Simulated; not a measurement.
All-electron atom: Si XI in 1s1 2s2 2p(1/2: 1, 3/2: 0) (not the ground configuration).

All-electron calculation, Dirac Kohn-Sham, PBE, spin-unpolarised, spherical densities, finite nucleus; Fermi nuclear charge, rms radius 3.1224 fm. Program: a radial shooting solver on a logarithmic mesh with Libxc functionals.

Energy parts (hartree):
| part | energy |
|---|---|
| total | -156.89765 |
| kinetic | 157.66323 |
| electron-nucleus | -329.01517 |
| Hartree | 22.02982 |
| exchange-correlation | -7.57554 |

Orbitals (lengths in bohr, moments of r in powers of bohr; r(max) is where P^2 peaks):
| orbital | occ. | eigenvalue (hartree) | <r^4> | r(max) | <r> |
|---|---|---|---|---|---|
| 1s1/2 | 1 | -85.79492 | 0.0006255 | 0.07140 | 0.1082 |
| 2s1/2 | 2 | -17.34460 | 0.1075 | 0.3973 | 0.4650 |
| 2p1/2 | 1 | -16.47108 | 0.07232 | 0.3152 | 0.3999 |
| 2p3/2 | 0 | -16.42419 | 0.07313 | 0.3164 | 0.4013 |

The highest occupied level is 2p1/2 at -448.20 eV. The electron density at the nucleus is 1124 e/bohr^3. Summed over all electrons, <r^2> = 0.7159 bohr^2, which gives a Langevin (diamagnetic) susceptibility term of -0.567 x 10^-6 cm^3/mol. The density falls to 0.001 e/bohr^3 at r = 1.28 bohr.

Time and hardware: the run behind this took 0.02 s of wall time on one thread (processor not recorded).
